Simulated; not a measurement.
# Nudged elastic band run: Cl$_{2}$GaH$_{5}$Si

Input file:

```yaml
crystal:
  periodic: [false, false, false]
  atoms:
    - { symbol: Ga, position_ang: [-1.75246, 0.354272, -0.04256] }
    - { symbol: H, position_ang: [-2.651847, -0.710352, 0.660045] }
    - { symbol: Cl, position_ang: [-1.580269, 0.489647, -2.199283] }
    - { symbol: Cl, position_ang: [-0.984313, 2.087892, 1.021135] }
    - { symbol: H, position_ang: [-0.035785, -0.81356, 0.25382] }
    - { symbol: Si, position_ang: [1.434199, -0.418979, 0.106585] }
    - { symbol: H, position_ang: [1.949788, -0.180049, 1.492526] }
    - { symbol: H, position_ang: [2.095847, -1.604653, -0.534657] }
    - { symbol: H, position_ang: [1.52484, 0.795881, -0.757611] }
basis:
  gaussian: { orbitals: def2-SVP }
hamiltonian:
  xc: pbe
  dispersion: d4
neb:
  order_check: false
  images: 2
  f_tol: 0.05
  max_iterations: 60
  climbing: true
  final_atoms:
    - { symbol: Ga, position_ang: [-0.64796324, 0.80673321, -0.42018839] }
    - { symbol: H, position_ang: [-1.82635612, -1.04547265, 1.12447856] }
    - { symbol: Cl, position_ang: [-1.74028778, 0.5063325, -2.27115845] }
    - { symbol: Cl, position_ang: [-1.68444235, 2.08265617, 1.00061075] }
    - { symbol: H, position_ang: [-1.69039321, -1.55310547, 0.55872671] }
    - { symbol: Si, position_ang: [1.55516328, -0.06719036, -0.04957043] }
    - { symbol: H, position_ang: [1.83288371, -0.13249627, 1.42533019] }
    - { symbol: H, position_ang: [1.6495646, -1.43986886, -0.65444921] }
    - { symbol: H, position_ang: [2.55183111, 0.84251073, -0.71377974] }
  initial_path:
    images:
      - { positions_ang: [[-1.75246, 0.354272, -0.04256], [-2.651847, -0.710352, 0.660045], [-1.580269, 0.489647, -2.199283], [-0.984313, 2.087892, 1.021135], [-0.035785, -0.81356, 0.25382], [1.434199, -0.418979, 0.106585], [1.949788, -0.180049, 1.492526], [2.095847, -1.604653, -0.534657], [1.52484, 0.795881, -0.757611]] }
      - { positions_ang: [[-1.30213206, 0.72492956, -0.32531391], [-1.60152864, -0.76623807, 0.63776853], [-2.09004058, 0.50139637, -2.14282255], [-1.69255863, 2.04714862, 1.0447743], [-0.10864241, -0.98106609, 0.53998693], [1.38828502, -0.27399866, 0.00925225], [1.61199596, -0.17595082, 1.45732472], [1.51386884, -1.56001559, -0.62119685], [2.28075249, 0.48389369, -0.59977341]] }
      - { positions_ang: [[-0.93396648, 0.87574996, -0.45119004], [-1.32636501, -0.87794495, 0.79257971], [-2.14338017, 0.50695821, -2.16678103], [-1.92593508, 2.04540334, 1.03793289], [-0.66017848, -1.22758124, 0.6416225], [1.42860645, -0.15673578, -0.04279956], [1.57302787, -0.16009991, 1.43492612], [1.36510804, -1.50508755, -0.66112759], [2.62308286, 0.49943693, -0.585163]] }
      - { positions_ang: [[-0.64796324, 0.80673321, -0.42018839], [-1.82635612, -1.04547265, 1.12447856], [-1.74028778, 0.5063325, -2.27115845], [-1.68444235, 2.08265617, 1.00061075], [-1.69039321, -1.55310547, 0.55872671], [1.55516328, -0.06719036, -0.04957043], [1.83288371, -0.13249627, 1.42533019], [1.6495646, -1.43986886, -0.65444921], [2.55183111, 0.84251073, -0.71377974]] }
```

Command:

```bash
$ dft run input.yaml --threads 2 --pin off --max-ram 3072MiB --backend cpu --events-out ev --progress --plain --runs-dir out
```

Output, in part (warnings, iteration lines, the closing report on the highest movable image, with atoms numbered from 0):

```
NEB end point (image 0): max|allowed force component| = 1.803e-2 eV/Å (the criterion of neb.relax_end_points is 1.000e-2)
NEB end point (image 3): max|allowed force component| = 2.539e-2 eV/Å (the criterion of neb.relax_end_points is 1.000e-2)
NEB iter   1: max|band force component| = 6.077e0 eV/Å  barrier→ = 4.1846 eV  barrier← = 4.1975 eV  Δτ_max = 0.1982 Å  (104 SCF iters)
NEB iter   2: max|band force component| = 2.396e0 eV/Å  barrier→ = 2.2323 eV  barrier← = 2.2453 eV  Δτ_max = 0.1968 Å  (58 SCF iters)
NEB iter   3: max|band force component| = 8.611e-1 eV/Å  barrier→ = 1.1319 eV  barrier← = 1.1449 eV  Δτ_max = 0.2000 Å  (59 SCF iters)
NEB iter   4: max|band force component| = 1.077e0 eV/Å  barrier→ = 0.5981 eV  barrier← = 0.6111 eV  Δτ_max = 0.0739 Å  (59 SCF iters)
NEB iter   5: max|band force component| = 9.486e-1 eV/Å  barrier→ = 0.5453 eV  barrier← = 0.5583 eV  CI = image 1  Δτ_max = 0.1050 Å  (55 SCF iters)
NEB iter   6: max|band force component| = 1.306e0 eV/Å  barrier→ = 0.8081 eV  barrier← = 0.8211 eV  CI = image 1  Δτ_max = 0.1932 Å  (55 SCF iters)
NEB iter   7: max|band force component| = 1.470e0 eV/Å  barrier→ = 1.3464 eV  barrier← = 1.3594 eV  CI = image 1  Δτ_max = 0.1981 Å  (58 SCF iters)
NEB iter   8: max|band force component| = 6.974e-1 eV/Å  barrier→ = 1.7450 eV  barrier← = 1.7579 eV  CI = image 1  Δτ_max = 0.1655 Å  (61 SCF iters)
NEB iter   9: max|band force component| = 4.255e-1 eV/Å  barrier→ = 1.7164 eV  barrier← = 1.7294 eV  CI = image 1  Δτ_max = 0.0653 Å  (55 SCF iters)
NEB iter  10: max|band force component| = 1.914e-1 eV/Å  barrier→ = 1.6930 eV  barrier← = 1.7060 eV  CI = image 1  Δτ_max = 0.0396 Å  (57 SCF iters)
NEB iter  11: max|band force component| = 1.102e-1 eV/Å  barrier→ = 1.6870 eV  barrier← = 1.7000 eV  CI = image 1  Δτ_max = 0.0306 Å  (57 SCF iters)
NEB iter  12: max|band force component| = 5.174e-2 eV/Å  barrier→ = 1.6855 eV  barrier← = 1.6985 eV  CI = image 1  Δτ_max = 0.0135 Å  (58 SCF iters)
NEB iter  13: max|band force component| = 2.534e-2 eV/Å  barrier→ = 1.6850 eV  barrier← = 1.6980 eV  CI = image 1  Δτ_max = 0.0000 Å  (111 SCF iters)
Total energy: -85343.60594008 eV, -3136.3196703243 hartree
Atom 0 at    -1.179993     0.503890    -0.158709 Å, force     0.018239    -0.012547    -0.029348 eV/Å
Atom 1 at    -1.744156    -0.910014     0.661717 Å, force    -0.006001    -0.019422     0.016887 eV/Å
Atom 2 at    -1.668033     0.380767    -2.252755 Å, force    -0.011078     0.001649    -0.007026 eV/Å
Atom 3 at    -1.454677     2.240533     1.079728 Å, force    -0.000163     0.026133     0.019684 eV/Å
Atom 4 at    -0.556928    -0.861271     0.546658 Å, force    -0.006370     0.003832    -0.004083 eV/Å
Atom 5 at     1.279834    -0.303993     0.058331 Å, force    -0.005628    -0.020522     0.008294 eV/Å
Atom 6 at     1.865094    -0.307354     1.442485 Å, force    -0.006074     0.004039     0.003791 eV/Å
Atom 7 at     1.602989    -1.588704    -0.652551 Å, force     0.006200    -0.000749    -0.001618 eV/Å
Atom 8 at     1.855871     0.846247    -0.724904 Å, force     0.010875     0.017587    -0.006582 eV/Å
Dipole moment:     0.244911    -0.312175     0.163200 e Å
```

It converged. Neighbouring images differ by up to 1.7 eV, so the band resolves the path poorly. Another band between the same ends (9 images) ends at a top of the same energy, where a vibrational analysis finds 1 clearly imaginary mode. So few images can step over the top or miss a turn of the path. The orbitals stay closed-shell, which can raise the energy where a bond breaks towards radicals; this wasn't checked here.

Final band (atoms are numbered from 1 in the order of the input):

```
image  path coordinate (Å)  energy (eV)  Ga1–H2 (Å)  H5–Si6 (Å)  Ga1–Si6 (Å)
    0                 0.00         0.00        1.56        1.53         3.28
    1                 1.51         1.69        1.73        1.98         2.60
    2                 2.48         0.14        2.36        2.76         2.39
    3                 3.45        -0.01        2.68        3.62         2.40
```

Time of the run: 30 s on 2 threads of Intel(R) Xeon(R) 6975P-C (Granite Rapids) (shared host), peak memory 0.18 GiB.
